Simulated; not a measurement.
One change: `ClC[SiH2][GeH3]` becomes `CN[SiH2]CCl`.

PBE0-D4/def2-TZVP geometries, multiplicity 1. Each molecule was computed in one conformer, which needn't be the lowest.

Scalar relativity is left out up to krypton.

```
                                          property  `ClC[SiH2][GeH3]`
size of the dipole moment (ωB97M-V/def2-TZVPP) / D               1.55
              HOMO–LUMO gap (PBE0/def2-TZVPP) / eV               8.00
           HOMO–LUMO gap (ωB97M-V/def2-TZVPP) / eV              11.84
                HOMO energy (PBE0/def2-TZVPP) / eV              -8.13
             HOMO energy (ωB97M-V/def2-TZVPP) / eV             -10.27
                 LUMO energy (PBE/def2-TZVPP) / eV              -1.02
```

(1) Give the same properties after the change, and the shifts. (An estimate is asked.)

Answers

(1) The calculation gave: 
```tsv
property	`CN[SiH2]CCl`	shift
size of the dipole moment (ωB97M-V/def2-TZVPP) / D	1.39	-0.16
HOMO–LUMO gap (PBE0/def2-TZVPP) / eV	7.36	-0.64
HOMO–LUMO gap (ωB97M-V/def2-TZVPP) / eV	11.43	-0.41
HOMO energy (PBE0/def2-TZVPP) / eV	-6.92	1.21
HOMO energy (ωB97M-V/def2-TZVPP) / eV	-9.25	1.02
LUMO energy (PBE/def2-TZVPP) / eV	-0.57	0.45
```

With PBE0 the HOMO rises by 1.21 eV and the LUMO rises by 0.57 eV, so the gap narrows by about 0.64 eV. PBE moves the HOMO by 1.27 eV and ωB97M-V by 1.02 eV. Dipoles are sizes alone; their direction can turn.

Positive LUMOs are unbound, so they and the gaps depend on the basis.

Wall times of runs on species here (11 to 13 atoms): PBE0-D4/def2-TZVPP single point (2 runs), 4 to 4.4 s each; wB97M-V/def2-TZVPP single point (2 runs), 15 to 16 s each; PBE0-D4/def2-TZVP relaxation (2 runs), 28 to 42 s each. They ran on 4 threads of Arm Neoverse V1. The hosts were shared, so the times are rough. The program was a development build.
